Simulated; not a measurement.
An input meant for MoNCl₃ (charge 0, singlet).

```yaml
crystal:
  periodic: [false, false, false]
  atoms:
    - {symbol: Mo, position_ang: [0.000264, -0.000248, 0.041455]}
    - {symbol: N, position_ang: [0.006611, -0.012532, 1.665559]}
    - {symbol: Cl, position_ang: [2.182498, 0.009520, -0.577486]}
    - {symbol: Cl, position_ang: [-1.099415, 1.893339, -0.550406]}
    - {symbol: Cl, position_ang: [-1.089958, -1.890089, -0.579112]}
basis:
  gaussian: {orbitals: cc-pVTZ-DK}
hamiltonian: {xc: {name: CCSD(T)}}
correlation: {electrons: all}
scf: {omitted_lower_state_checks: [starts]}
```

```sh
$ dft run in.yaml --threads 4 --pin off --events-out ev --progress --plain --max-ram 3916MiB
```

Question: Predict how the program answers.

Answer: The input was rejected before any iteration. The method's name isn't one that the program takes here.
```
Error: YAML parse error: error: line 11 column 19: hamiltonian.xc: no functional is named "CCSD(T)"; the names, which are not case-sensitive, are SVWN5, SPW92, PBE, PBE0, PBEsol, revPBE, revPBE0, RPBE, rPW86-PBE, HSE06, wPBEh, LC-wPBE, HISS, HF, BLYP, B3LYP, B3LYP5, BHLYP, CAM-B3LYP, r2SCAN, r2SCANh, r2SCAN0, r2SCAN50, B97, wB97, wB97X, wB97X-V, B97M-V, wB97M-V, B2PLYP, B2GP-PLYP, PBE0-DH, PBE-QIDH
 9 | basis:
10 |   gaussian: {orbitals: cc-pVTZ-DK}
11 | hamiltonian: {xc: {name: CCSD(T)}}
12 | correlation: {electrons: all}
13 | scf: {omitted_lower_state_checks: [starts]}
```

The run behind this (5 atoms in its input) lasted 0.05 s of wall time on 4 threads of Arm Neoverse V1. The host was shared with other jobs. The program was a development build.
